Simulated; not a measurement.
Ta I, configuration [Xe] 4f14 5d3 6s2. Calculated with a radial shooting solver on a logarithmic mesh with Libxc functionals: Dirac Kohn-Sham, LDA (Slater exchange, VWN5 correlation), spin-unpolarised, spherical densities, finite nucleus; open shells fill j = l - 1/2 first; Fermi nuclear charge, rms radius 5.3507 fm.

Normalised radial functions P(r) = r R(r) (large component), r in bohr:

r,6s1/2
0.000689,0.0139
0.001096,0.0199
0.001729,0.0278
0.00275,0.0377
0.004339,0.0480
0.0069,0.0553
0.01089,0.0519
0.01731,0.0261
0.02732,-0.0263
0.04345,-0.0811
0.06855,-0.0632
0.109,0.0645
0.172,0.1137
0.2736,-0.0963
0.4316,-0.1392
0.6865,0.2103
1.083,0.2035
1.723,-0.3250
2.718,-0.6225
4.322,-0.4173
6.819,-0.1178
10.85,-0.0103

6s1/2: eigenvalue -5.518 eV, 5 radial nodes at r = 0.0223, 0.0888, 0.230, 0.530, 1.32 bohr, <r> = 3.30 bohr, 90 % of the charge inside 4.91 bohr.

Timing: the calculation behind this needed 0.23 s of wall time on one thread (processor not recorded).
